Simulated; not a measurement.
Calculated with an electronic-structure code (gas phase, PBE0-D4/def2-TZVP geometries, no zero-point term in ΔE). CBS: MP2 limit from def2 TZ/QZ plus the TZ coupled-cluster correction, frozen cores. Functionals use def2-TZVPP. For Ge outer-core shells are correlated without core-valence functions, which leaves a few kJ/mol of doubt a bond. Scalar relativity is left out up to krypton. Each species was taken in one conformer, which may not be the lowest.

Reaction (redistribution): `CO[SiH2][SiH2]O` + `F[SiH2][GeH3]` → `O[SiH2][SiH2][GeH3]` + `CO[SiH2]F`

```csv
level,ΔE (kJ/mol)
PBE-D4,-49.9
MP2/def2-TZVPP,-56.9
CCSD(T)/def2-TZVPP,-54.9
HF/CBS(def2),-48.2
```

Q: What does CCSD(T)/CBS give? (Estimate.)

A: Computed: -53.4 kJ/mol. The listed levels differ from it by 3.5, -3.5, -1.5, 5.2 kJ/mol.

Largest T1 diagnostic among the species: 0.012.

In def2-TZVPP, CCSD(T) changes the Hartree–Fock value by −5.9 kJ/mol (the triples alone add −1.0 kJ/mol) and MP2 changes it by −7.9 kJ/mol. The D4 term adds −3.1 kJ/mol with B3LYP and −1.8 kJ/mol with PBE0; it sums over pairs of atoms, weighted by their polarisabilities, and B3LYP, whose exchange is more repulsive, gets the larger term.

B3LYP here is the variant with VWN-RPA as its local correlation; programs differ in this.

CCSD(T)/CBS has its own doubt, a few kJ/mol and more with outer-core shells, so smaller differences from it don't rank the levels.

Wall-clock times of runs on species here (8 to 13 atoms): PBE-D4/def2-TZVPP single point (4 runs), 1.9 to 3.7 s each on 2 to 4 threads, plus one NVIDIA H100 GPU for one of the runs; PBE0-D4/def2-TZVP vibrational analysis (2 runs), 70 s to 2.1 min each on 2 threads. They ran on AMD EPYC 7R13 or Arm Neoverse V2 (where recorded). Some hosts and some GPUs were shared with other jobs. The program was a development build.
